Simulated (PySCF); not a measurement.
A PySCF script (with the pyscf-properties extension) for the NMR shieldings of `InChI=1S/C4H8FNSi2/c5-4-3(1-6)2-7-8-4/h3-4H,2,7-8H2/t3-,4-/m1/s1`, on a GFN2-xTB geometry:

```python
import basis_set_exchange as bse
import numpy as np
from pyscf import gto, dft
from pyscf.prop import nmr

atoms = """
N    -0.030322    2.542039    1.474156
C    -0.380703    1.794694    0.682408
C    -0.819092    0.838363   -0.301845
C    -1.311582   -0.445154    0.389152
Si    0.180190   -1.399215    1.134560
Si    1.706160   -0.502539   -0.363203
C     0.344721    0.548897   -1.262663
F    -0.159481   -0.186910   -2.329135
H    -1.643768    1.296243   -0.867217
H    -1.809229   -1.059102   -0.363584
H    -2.063291   -0.186989    1.135690
H    -0.106522   -2.836540    1.088811
H     0.351154   -1.012481    2.538382
H     2.694841    0.455708    0.137529
H     2.329913   -1.321755   -1.401743
H     0.709412    1.483685   -1.702711
"""
names = dict.fromkeys(["N", "C", "Si", "F", "H"], "pcSseg-1")
basis = {el: gto.basis.parse(bse.get_basis(n, elements=[el], fmt="nwchem")) for el, n in names.items()}
mol = gto.M(atom=atoms, basis=basis, charge=0, verbose=0)
mf = dft.RKS(mol, xc="PBE0")
mf.grids.level = 2
mf.grids.alignment = dft.numint.BLKSIZE   # the property module wants whole blocks of grid points
mf.conv_tol = 1e-9
mf.kernel()

calc = nmr.RKS(mf)   # GIAO
C = mf.mo_coeff
Co = C[:, mf.mo_occ > 0]
resp = mf.gen_response(singlet=True, hermi=2)
def vind(x):   # induced exchange potential for any number of trial vectors
    d = np.einsum("pi,xij,qj->xpq", C, 2 * x.reshape(-1, C.shape[1], Co.shape[1]), Co, optimize=True)
    return np.einsum("xpq,pi,qj->xij", resp(d - d.transpose(0, 2, 1)), C, Co, optimize=True).ravel()
mo1, _ = nmr.rhf.solve_mo1(calc, with_cphf=vind)
sigma = calc.kernel(mo1)
for i, s in enumerate(sigma):   # ppm
    w = np.linalg.eigvalsh((s + s.T) / 2)
    print("%2d %-2s iso %8.1f  s11 %8.1f  s22 %8.1f  s33 %8.1f" % (i, mol.atom_pure_symbol(i), w.mean(), *w))
```

Q: What does it print?

A: 
```
 0 N  iso    -40.9  s11   -215.3  s22   -194.2  s33    286.7
 1 C  iso     63.1  s11    -57.5  s22    -48.1  s33    294.8
 2 C  iso    152.0  s11    144.7  s22    148.0  s33    163.5
 3 C  iso    171.6  s11    149.8  s22    171.8  s33    193.1
 4 Si iso    423.9  s11    395.5  s22    408.7  s33    467.5
 5 Si iso    417.0  s11    380.1  s22    411.9  s33    459.1
 6 C  iso     91.7  s11     55.1  s22     77.1  s33    142.8
 7 F  iso    401.5  s11    323.6  s22    426.9  s33    453.9
 8 H  iso     28.1  s11     24.4  s22     25.4  s33     34.6
 9 H  iso     30.2  s11     25.2  s22     27.7  s33     37.7
10 H  iso     30.0  s11     24.7  s22     27.8  s33     37.4
11 H  iso     27.7  s11     24.1  s22     24.8  s33     34.1
12 H  iso     27.6  s11     23.9  s22     25.2  s33     33.6
13 H  iso     27.5  s11     23.9  s22     25.1  s33     33.4
14 H  iso     27.7  s11     24.0  s22     25.3  s33     33.8
15 H  iso     26.1  s11     23.3  s22     26.4  s33     28.6
```

These numbers come from an equivalent density-fitted implementation of the same equations, which agrees with the script to about 0.01 ppm for H and up to a few tenths of a ppm for heavy atoms, so last digits may differ.

Q: Turn these shieldings into chemical shifts. Scale: 15N (267.73 ppm) vs NH3; TMS for 13C (186.93 ppm) and 29Si (349.16 ppm) and 1H (31.72 ppm); 19F (170.95 ppm) against CFCl3 (reference shieldings calculated alike).

A: Averaging equivalent atoms: N 0: 308.7; C 1: 123.9; C 6: 95.2; C 2: 34.9; C 3: 15.3; Si 5: -67.9; Si 4: -74.8; F 7: -230.5; H 15: 5.63; H 13: 4.25; H 12: 4.16; H 11: 4.04; H 14: 4.01; H 8: 3.58; H 10: 1.72; H 9: 1.52 ppm. Unscaled 19F shifts against computed CFCl3 carry errors that often reach 10 to 50 ppm. Experimental scales use liquid or dissolved standards, which lie at an offset from isolated NH3 (liquid NH3: subtract about 20 ppm). Unscaled 15N shifts of sp2 nitrogen come out 20 to 40 ppm too high even then.

Size and cost of the density-fitted run: 190 basis functions, 19 s wall time on 1 thread of an AMD EPYC 9R45 96-Core, shared host; peak memory 0.86 GiB.
